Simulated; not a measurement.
Two members of one family (Series AlMe2X), computed with an electronic-structure code in the gas phase; def2 core potentials for I, no spin–orbit coupling. The two geometries come from different levels. Binding counts from free atoms in the multiplicity of their measured ground term, without zero-point energy. A dash marks a value that wasn't run or was left out as unsound. The structures are stationary points that may keep the symmetry of their start.

First: AlMe2Br (singlet, charge 0, PBE0-D4/def2-SVP geometry).

```xyz
10

Al    0.0439    0.5219   -0.3285
C    -1.7332   -0.2185   -0.0371
H    -1.9867   -0.2014    1.0371
H    -1.7761   -1.2759   -0.3502
H    -2.5185    0.3314   -0.5775
C     1.6921   -0.2656    0.3442
H     1.8777   -1.2405   -0.1390
H     1.6229   -0.4631    1.4274
H     2.5726    0.3703    0.1663
Br    0.2053    2.4414   -1.5426
```

| level | HOMO (eV) | LUMO (eV) | gap (eV) | vertical IE (eV) | vertical triplet (eV) | binding per atom (eV) |
| --- | --- | --- | --- | --- | --- | --- |
| PBE-D4/def2-SVP | -6.39 | -1.47 | 4.92 | – | – | 3.71 |
| PBE-D4/def2-TZVP | -6.53 | -1.55 | 4.98 | 9.31 | 4.80 | 3.69 |
| B97M-V/def2-TZVP | -6.89 | -1.33 | 5.56 | – | – | 3.67 |
| PBE0-D4/def2-SVP | -7.69 | -0.73 | 6.96 | – | – | 3.69 |
| PBE0-D4/def2-TZVP | -7.78 | -0.78 | 7.00 | 9.69 | 5.23 | 3.67 |

Second: AlMe2I (singlet, charge 0, PBE-D4/def2-SVP geometry).

Cartesian coordinates in Å:
```
Al 0.051 0.314 -0.512
C 0.512 1.218 1.165
H 1.402 0.738 1.628
H -0.315 1.125 1.901
H 0.738 2.293 1.029
C -0.563 -1.542 -0.637
H -1.561 -1.648 -0.158
H 0.125 -2.222 -0.089
H -0.649 -1.900 -1.681
I 0.260 1.625 -2.646
```

Q: What does the change do? Estimate second minus first.

A: 
```json
{"level": "PBE-D4/def2-SVP", "Δ HOMO (eV)": "0.32", "Δ LUMO (eV)": "-0.25", "Δ gap (eV)": "-0.57", "Δ vertical IE (eV)": "–", "Δ vertical triplet (eV)": "–", "Δ binding per atom (eV)": "-0.07"}
{"level": "PBE-D4/def2-TZVP", "Δ HOMO (eV)": "0.34", "Δ LUMO (eV)": "-0.22", "Δ gap (eV)": "-0.56", "Δ vertical IE (eV)": "-0.40", "Δ vertical triplet (eV)": "-0.39", "Δ binding per atom (eV)": "-0.07"}
{"level": "B97M-V/def2-TZVP", "Δ HOMO (eV)": "0.41", "Δ LUMO (eV)": "-0.21", "Δ gap (eV)": "-0.62", "Δ vertical IE (eV)": "–", "Δ vertical triplet (eV)": "–", "Δ binding per atom (eV)": "-0.08"}
{"level": "PBE0-D4/def2-SVP", "Δ HOMO (eV)": "0.45", "Δ LUMO (eV)": "-0.27", "Δ gap (eV)": "-0.72", "Δ vertical IE (eV)": "–", "Δ vertical triplet (eV)": "–", "Δ binding per atom (eV)": "-0.07"}
{"level": "PBE0-D4/def2-TZVP", "Δ HOMO (eV)": "0.46", "Δ LUMO (eV)": "-0.24", "Δ gap (eV)": "-0.70", "Δ vertical IE (eV)": "-0.44", "Δ vertical triplet (eV)": "-0.42", "Δ binding per atom (eV)": "-0.07"}
```

Wall-clock times with 10 atoms in the input: PBE-D4/def2-SVP single point (2 runs), 0.8 to 1.1 s each on 2 to 4 threads; PBE0-D4/def2-SVP single point (2 runs), 1.2 to 1.7 s each on 2 to 4 threads; PBE-D4/def2-TZVP single point (6 runs), 1.4 to 4.5 s each on 2 to 4 threads; PBE0-D4/def2-TZVP single point (6 runs), 2.8 to 11 s each on 2 to 4 threads; B97M-V/def2-TZVP single point (2 runs), 4.5 to 7.5 s each on 2 to 4 threads; PBE0-D4/def2-SVP relaxation, 8.5 s on 4 threads; PBE-D4/def2-SVP relaxation, 9 s on 2 threads. They ran on AMD EPYC 7R13 or Intel Xeon Platinum 8488C. Launch command of the longest: `dft run in.yaml --threads 2 --pin off --events-out ev --progress --plain --max-ram 32768MiB --backend cpu`. The times give a sense of scale, and aren't a controlled comparison. The hosts were shared with other jobs. The program was a development build.
